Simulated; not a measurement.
`CCB(Cl)Cl` + CH₃SH → `CSB(Cl)Cl` + ethane at 500 K and 1 bar (ligand exchange at a B–C bond).

Gas-phase electronic energies from the program, PBE0-D4/def2-TZVP geometries. CCSD(T)/CBS adds triple-zeta CCSD(T) − MP2 to the extrapolated MP2 energy (def2 sets, frozen cores). This one scheme is used for every species. One conformer a species, not always the lowest.

```json
{"species": "`CCB(Cl)Cl`", "CCSD(T)/CBS energy (Eh)": "-1023.56139", "H − E (kJ/mol)": "231.3", "S (J/(mol·K))": "403.6"}
{"species": "CH₃SH", "CCSD(T)/CBS energy (Eh)": "-438.22835", "H − E (kJ/mol)": "145.1", "S (J/(mol·K))": "283.7"}
{"species": "`CSB(Cl)Cl`", "CCSD(T)/CBS energy (Eh)": "-1382.09730", "H − E (kJ/mol)": "162.3", "S (J/(mol·K))": "402.9"}
{"species": "`CC`", "CCSD(T)/CBS energy (Eh)": "-79.71954", "H − E (kJ/mol)": "220.5", "S (J/(mol·K))": "259.9"}
```

H − E and S are ideal-gas, rigid-rotor, harmonic terms from PBE0-D4/def2-TZVP, for one conformer and one mirror image of each species. 1 Eh = 2625.50 kJ/mol, R = 8.31446 J/(mol·K).

Problem. By hand: ΔE, ΔH, ΔS and ΔG.

Solution. ΔE = (-1382.09730) + (-79.71954) − (-1023.56139) − (-438.22835) = -0.02710 Eh = -71.2 kJ/mol. Δ(H − E) = 162.3 + 220.5 − 231.3 − 145.1 = 6.4, so ΔH = -64.8 kJ/mol. ΔS = 402.9 + 259.9 − 403.6 − 283.7 = -24.5 J/(mol·K). ΔG = -64.8 − 500 × (-24.5)/1000 = -52.5 kJ/mol.

Problem. By hand: the equilibrium constant, and the temperature at which ΔG would vanish if ΔH and ΔS stayed fixed.

Solution. log₁₀ K = −ΔG/(RT ln 10) = 5.5. ΔG = 0 at ΔH/ΔS = 2645 K, far beyond where these terms or the molecules hold.

ΔH outweighs TΔS. A doubt of 5 kJ/mol in ΔE shifts log₁₀ K by 0.5 here. Other conformers and mirror images would add mixing entropy, several J/(mol·K) or more a flexible species. Modes under 60 cm⁻¹, often nearly free rotors, make the harmonic entropy too high. These are equilibria of isolated gas molecules and say nothing of rates. Largest T1 diagnostic: 0.012 (customary marks: 0.02 for closed shells, 0.045 for open ones).

Wall times of runs on species here (6 to 10 atoms): PBE0-D4/def2-TZVP relaxation (4 runs), 2.7 to 32 s each; PBE0-D4/def2-TZVP vibrational analysis (4 runs), 7.5 s to 2.4 min each. They ran on 2 to 4 threads of various Arm Neoverse and Intel Xeon processors (where recorded). Some hosts were shared with other jobs. The program was a development build.
